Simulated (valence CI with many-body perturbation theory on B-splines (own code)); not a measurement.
The numbers below are computed, except where a source is named.
## Ladder of approximations for Ts⁷⁷⁺

Method: valence CI with perturbative core correlation (CI+MBPT): four valence electrons over a frozen Dirac-Fock core [Kr], radial functions for each j: 9 s, 9 p, 10 d, 8 f, 5 g, 3 h, 1 i, with the one-electron correlation potential Σ1 (screened to all orders), the two-electron term Σ2, the three-electron term Σ3, Breit, model QED; selected single and double excitations, second order for the rest (own B-spline code, finite nucleus).

No measured spectrum was set against this ion. As an estimate, large intervals hold to a few tenths of a per cent, small ones and those within an open d or f shell to about a per cent. The list stops below the first excitations out of the core. Only levels of the ground parity were solved; by the run's estimate the other parity begins above the list, which can be wrong where configurations are misplaced. The start configuration was taken from a lighter ion of the sequence.

Each rung adds one term. CI alone is the Dirac-Coulomb CI over the frozen core; QED comes last and gives the full result, which names the levels. Energies are above (4d3/2^4) J=0 on the same rung, in eV.

Levels are named by their leading jj configuration (3d3/2^4 stands for four electrons in 3d with j = 3/2), which in mixed levels can hold well under half, so a name can repeat and another be missing.

```csv
Level,CI alone,Σ1,Σ2,Σ3,Breit,QED,Full
(4d3/2^3 4d5/2) J=1,191.76,+0.395,+0.390,+0.052,-2.746,+0.368,190.22
(4d3/2^3 4d5/2) J=4,202.23,+0.398,-0.013,-0.041,-3.605,+0.369,199.33
(4d3/2^3 4d5/2) J=2,204.91,+0.398,+0.077,-0.029,-3.100,+0.369,202.62
(4d3/2^3 4d5/2) J=3,207.14,+0.399,-0.060,-0.058,-3.175,+0.369,204.61
```

The middle columns are the shifts that each term adds.

How does the ionisation energy move along the ladder, and which term matters most?

CI alone 6342.3, + Σ1 6345.7, + Σ2 6349.2, + Σ3 6349.0, + Breit 6341.1, + QED 6341.4 eV. The largest step is Breit, -7.9 eV.

Cost: the run behind this took 71 s of wall time on one thread of Arm Neoverse V1. The host was shared with other jobs, which can slow a run.
